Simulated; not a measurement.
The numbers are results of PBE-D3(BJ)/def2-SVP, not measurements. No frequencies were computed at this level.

Input:
```yaml
crystal:
  periodic: [false, false, false]
  atoms:
    - { symbol: Ga, position_ang: [1.65977, -0.676873, -0.676755] }
    - { symbol: N, position_ang: [0.596711, -1.626367, 0.59687] }
    - { symbol: N, position_ang: [0.596749, 0.596746, -1.626362] }
    - { symbol: N, position_ang: [2.795305, 0.57841, 0.578485] }
    - { symbol: Ga, position_ang: [-0.559362, -2.844983, -0.559468] }
    - { symbol: Ga, position_ang: [-0.559279, -0.559268, -2.844955] }
    - { symbol: Ga, position_ang: [-0.676782, -0.676778, 1.659952] }
    - { symbol: Ga, position_ang: [-0.676856, 1.659778, -0.676751] }
    - { symbol: Ga, position_ang: [1.757512, 1.75749, 1.757376] }
    - { symbol: N, position_ang: [-1.644861, -1.644841, -1.64496] }
    - { symbol: N, position_ang: [-1.62636, 0.596727, 0.596874] }
    - { symbol: N, position_ang: [0.5787, 0.578689, 2.795459] }
    - { symbol: N, position_ang: [0.57844, 2.795297, 0.578488] }
    - { symbol: Ga, position_ang: [-2.84499, -0.559332, -0.559464] }
    - { symbol: H, position_ang: [2.690605, -1.476216, -1.476054] }
    - { symbol: H, position_ang: [1.158028, -2.279046, 1.158155] }
    - { symbol: H, position_ang: [1.158184, 1.158175, -2.278833] }
    - { symbol: H, position_ang: [3.419815, -0.027451, 1.121056] }
    - { symbol: H, position_ang: [3.42007, 1.120783, -0.02728] }
    - { symbol: H, position_ang: [0.467617, -3.606068, -1.452351] }
    - { symbol: H, position_ang: [-1.45245, -3.60591, 0.467506] }
    - { symbol: H, position_ang: [0.467607, -1.452228, -3.606084] }
    - { symbol: H, position_ang: [-1.452229, 0.467629, -3.606081] }
    - { symbol: H, position_ang: [-1.476019, -1.476008, 2.690895] }
    - { symbol: H, position_ang: [-1.476191, 2.690623, -1.476047] }
    - { symbol: H, position_ang: [2.643154, 2.643122, 2.642584] }
    - { symbol: H, position_ang: [-2.239506, -2.239479, -2.239715] }
    - { symbol: H, position_ang: [-2.279032, 1.15805, 1.158161] }
    - { symbol: H, position_ang: [-0.027137, 1.121167, 3.420073] }
    - { symbol: H, position_ang: [1.121173, -0.027154, 3.420071] }
    - { symbol: H, position_ang: [-0.027413, 3.419814, 1.121062] }
    - { symbol: H, position_ang: [1.120819, 3.420058, -0.027276] }
    - { symbol: H, position_ang: [-3.606066, 0.467657, -1.452344] }
    - { symbol: H, position_ang: [-3.605924, -1.452413, 0.46751] }
basis:
  gaussian: { orbitals: def2-svp }
hamiltonian:
  xc: pbe
  dispersion: d3bj
relax:
  max_steps: 150
  f_tol: 0.02
scf:
  lower_state_search: "off"
```

Output:

```
Functional definition: PBE
these checks for a lower state are left out or cut short: stability, starts, cluster_reference, orbital_swaps, neighbouring_geometries, increment
4849 factors; their error is unknown
mean field evaluation 1: about -377234.8500 eV, gradient 1.7e2 eV
mean field evaluation 2: about -377051.3899 eV, gradient 3.2e2 eV
mean field evaluation 4: about -377287.0689 eV, gradient 3.0e1 eV
mean field evaluation 8: about -377288.6581 eV, gradient 8.8e-1 eV
mean field evaluation 16: about -377288.4219 eV, gradient 5.2e-3 eV
mean field -377288.42187717 eV, -13865.0937687087 hartree, gradient 8.5e-7 eV, S^2 0.000000; 0 other end points of the search recorded, 0 dependent functions left out
reference -377288.42195530 eV, -13865.0937715796 hartree; 143, 143 occupied and 279, 279 virtual orbitals, 4849 factors
relax step   1: F+E_penalty+E_count = -377289.95971756 eV  Δ(F+E_penalty+E_count) = +0.000e0 eV  max|allowed force component| = 9.729e-1 eV/Å  Δτ_max = 0.0000 Å  (25 SCF iters, accepted)
these checks for a lower state are left out or cut short: stability, starts, cluster_reference, orbital_swaps, neighbouring_geometries, increment
4849 factors; their error is unknown
mean field evaluation 32: about -377288.9514 eV, gradient 2.4e-3 eV
mean field -377288.95140103 eV, -13865.1132283515 hartree, gradient 1.5e-6 eV, S^2 0.000000; 0 other end points of the search recorded, 0 dependent functions left out
reference -377288.95147967 eV, -13865.1132312415 hartree; 143, 143 occupied and 279, 279 virtual orbitals, 4849 factors
relax step   2: F+E_penalty+E_count = -377290.44941989 eV  Δ(F+E_penalty+E_count) = -4.897e-1 eV  max|allowed force component| = 1.868e-1 eV/Å  Δτ_max = 0.1555 Å  (20 SCF iters, accepted)
these checks for a lower state are left out or cut short: stability, starts, cluster_reference, orbital_swaps, neighbouring_geometries, increment
4849 factors; their error is unknown
mean field -377289.00331296 eV, -13865.1151360796 hartree, gradient 2.8e-6 eV, S^2 0.000000; 0 other end points of the search recorded, 0 dependent functions left out
reference -377289.00339173 eV, -13865.1151389745 hartree; 143, 143 occupied and 279, 279 virtual orbitals, 4849 factors
relax step   3: F+E_penalty+E_count = -377290.49230632 eV  Δ(F+E_penalty+E_count) = -4.289e-2 eV  max|allowed force component| = 1.036e-1 eV/Å  Δτ_max = 0.0602 Å  (20 SCF iters, accepted)
these checks for a lower state are left out or cut short: stability, starts, cluster_reference, orbital_swaps, neighbouring_geometries, increment
4849 factors; their error is unknown
mean field -377289.00521437 eV, -13865.1152059554 hartree, gradient 2.9e-6 eV, S^2 0.000000; 0 other end points of the search recorded, 0 dependent functions left out
reference -377289.00529317 eV, -13865.1152088513 hartree; 143, 143 occupied and 279, 279 virtual orbitals, 4849 factors
relax step   4: F+E_penalty+E_count = -377290.49359939 eV  Δ(F+E_penalty+E_count) = -1.293e-3 eV  max|allowed force component| = 3.933e-2 eV/Å  Δτ_max = 0.0069 Å  (21 SCF iters, accepted)
these checks for a lower state are left out or cut short: stability, starts, cluster_reference, orbital_swaps, neighbouring_geometries, increment
4849 factors; their error is unknown
mean field -377289.00566380 eV, -13865.1152224713 hartree, gradient 2.9e-6 eV, S^2 0.000000; 0 other end points of the search recorded, 0 dependent functions left out
reference -377289.00574262 eV, -13865.1152253680 hartree; 143, 143 occupied and 279, 279 virtual orbitals, 4849 factors
relax step   5: F+E_penalty+E_count = -377290.49386575 eV  Δ(F+E_penalty+E_count) = -2.664e-4 eV  max|allowed force component| = 7.184e-3 eV/Å  Δτ_max = 0.0058 Å  (21 SCF iters, accepted)
Total energy: -377290.49394458 eV, -13865.1699157812 hartree
Atom 0 at     1.716083    -0.656646    -0.656542 Å, force     0.000041    -0.001619    -0.001575 eV/Å
Atom 1 at     0.545485    -1.637342     0.545582 Å, force     0.002962     0.003735     0.002874 eV/Å
Atom 2 at     0.545538     0.545475    -1.637370 Å, force     0.002953     0.002928     0.003731 eV/Å
Atom 3 at     2.799406     0.612537     0.612586 Å, force    -0.003571    -0.001796    -0.001621 eV/Å
Atom 4 at    -0.591395    -2.962131    -0.591613 Å, force    -0.007064    -0.001497    -0.007184 eV/Å
Atom 5 at    -0.591670    -0.591640    -2.962019 Å, force    -0.007075    -0.007054    -0.001609 eV/Å
Atom 6 at    -0.656611    -0.656633     1.716185 Å, force    -0.001585    -0.001550     0.000072 eV/Å
Atom 7 at    -0.656606     1.716023    -0.656571 Å, force    -0.001651     0.000041    -0.001549 eV/Å
Atom 8 at     1.829119     1.829099     1.829060 Å, force     0.001067     0.001081     0.000942 eV/Å
Atom 9 at    -1.656281    -1.656203    -1.655975 Å, force     0.004222     0.004212     0.004133 eV/Å
Atom 10 at    -1.637322     0.545510     0.545622 Å, force     0.003738     0.002967     0.002844 eV/Å
Atom 11 at     0.612547     0.612606     2.799414 Å, force    -0.001619    -0.001637    -0.003582 eV/Å
Atom 12 at     0.612615     2.799369     0.612503 Å, force    -0.001785    -0.003573    -0.001603 eV/Å
Atom 13 at    -2.962175    -0.591344    -0.591513 Å, force    -0.001500    -0.007088    -0.007172 eV/Å
Atom 14 at     2.851213    -1.427564    -1.427555 Å, force     0.001028     0.000174     0.000183 eV/Å
Atom 15 at     1.108942    -2.292694     1.109009 Å, force     0.000453     0.000494     0.000445 eV/Å
Atom 16 at     1.108938     1.108890    -2.292781 Å, force     0.000430     0.000404     0.000461 eV/Å
Atom 17 at     3.437972     0.008328     1.152517 Å, force    -0.000008    -0.001018     0.003145 eV/Å
Atom 18 at     3.438149     1.152308     0.008420 Å, force    -0.000186     0.003147    -0.001011 eV/Å
Atom 19 at     0.466504    -3.720993    -1.502540 Å, force     0.002441    -0.000074     0.000605 eV/Å
Atom 20 at    -1.501697    -3.722309     0.465888 Å, force     0.000715    -0.000134     0.002400 eV/Å
Atom 21 at     0.465734    -1.502493    -3.721693 Å, force     0.002276     0.000743     0.000030 eV/Å
Atom 22 at    -1.502498     0.465894    -3.721555 Å, force     0.000743     0.002283     0.000045 eV/Å
Atom 23 at    -1.427697    -1.427734     2.851131 Å, force     0.000166     0.000169     0.001130 eV/Å
Atom 24 at    -1.427570     2.851118    -1.427589 Å, force     0.000185     0.001018     0.000174 eV/Å
Atom 25 at     2.741001     2.740991     2.741010 Å, force    -0.000693    -0.000688    -0.000682 eV/Å
Atom 26 at    -2.253609    -2.253499    -2.253297 Å, force    -0.001199    -0.001190    -0.001081 eV/Å
Atom 27 at    -2.292626     1.109011     1.109060 Å, force     0.000508     0.000472     0.000433 eV/Å
Atom 28 at     0.008406     1.152572     3.438019 Å, force    -0.001013     0.003115    -0.000093 eV/Å
Atom 29 at     1.152452     0.008544     3.438145 Å, force     0.003112    -0.001021    -0.000047 eV/Å
Atom 30 at     0.008436     3.438000     1.152391 Å, force    -0.001017     0.000017     0.003150 eV/Å
Atom 31 at     1.152418     3.438047     0.008295 Å, force     0.003141    -0.000208    -0.001019 eV/Å
Atom 32 at    -3.721182     0.466478    -1.502402 Å, force    -0.000096     0.002443     0.000614 eV/Å
Atom 33 at    -3.722216    -1.501777     0.465977 Å, force    -0.000119     0.000700     0.002418 eV/Å
Dipole moment:     1.479778     1.479764     1.479976 e Å
Checks for a lower state left out: stability, starts, cluster_reference, orbital_swaps, neighbouring_geometries, increment
```

Cost: very roughly 6 core-minutes.
